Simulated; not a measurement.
`B[SiH](Cl)Br` + H₂ → `Cl[SiH2]Br` + BH₃ at 400 K and 1 bar (hydrogenolysis of the Si–B bond).

Isolated molecules relaxed with PBE0-D4/def2-TZVP; ΔE leaves out vibrations. CCSD(T)/CBS adds triple-zeta CCSD(T) − MP2 to the extrapolated MP2 energy (def2 sets, frozen cores). This one scheme is used for every species. For Br outer-core shells are correlated without core-valence functions, which leaves a few kJ/mol of doubt a bond. Scalar relativity is left out up to krypton. Close contacts that the SMILES don't draw, and that count in the energies: Br···B 2.50 Å in `B[SiH](Cl)Br`.

```
       species  CCSD(T)/CBS energy (Eh)  H − E (kJ/mol)  S (J/(mol·K))
`B[SiH](Cl)Br`              -3348.83268           113.8          369.6
            H₂                 -1.17544            38.0          139.0
  `Cl[SiH2]Br`              -3323.46904            73.3          324.7
           BH₃                -26.55200            82.6          199.4
```

H − E and S are ideal-gas, rigid-rotor, harmonic terms from PBE0-D4/def2-TZVP, for one conformer and one mirror image of each species. For small species the MP2-based limit differs from directly extrapolated CCSD(T) by up to some mEh (0.8 for H₂); such offsets cancel only in part. 1 Eh = 2625.50 kJ/mol, R = 8.31446 J/(mol·K).

By hand: ΔE, ΔH, ΔS and ΔG.

ΔE = (-3323.46904) + (-26.55200) − (-3348.83268) − (-1.17544) = -0.01292 Eh = -33.9 kJ/mol. Δ(H − E) = 73.3 + 82.6 − 113.8 − 38.0 = 4.1, so ΔH = -29.8 kJ/mol. ΔS = 324.7 + 199.4 − 369.6 − 139.0 = 15.5 J/(mol·K). ΔG = -29.8 − 400 × (15.5)/1000 = -36.0 kJ/mol.

By hand: the equilibrium constant, and the temperature at which ΔG would vanish if ΔH and ΔS stayed fixed.

log₁₀ K = −ΔG/(RT ln 10) = 4.7. ΔH and −TΔS have one sign here, so there is no such temperature.

ΔH outweighs TΔS. A doubt of 5 kJ/mol in ΔE shifts log₁₀ K by 0.7 here. Other conformers and mirror images would add mixing entropy, several J/(mol·K) or more a flexible species. These are equilibria of isolated gas molecules and say nothing of rates. Largest T1 diagnostic: 0.010 (customary marks: 0.02 for closed shells, 0.045 for open ones).

Wall times of runs on species here (2 to 7 atoms): PBE0-D4/def2-TZVP relaxation (4 runs), 0.15 to 40 s each; PBE0-D4/def2-TZVP vibrational analysis (4 runs), 0.15 s to 2.4 min each. They ran on 2 threads of Arm Neoverse V2 (where recorded). Some hosts were shared, so the times are rough. The program was a development build.
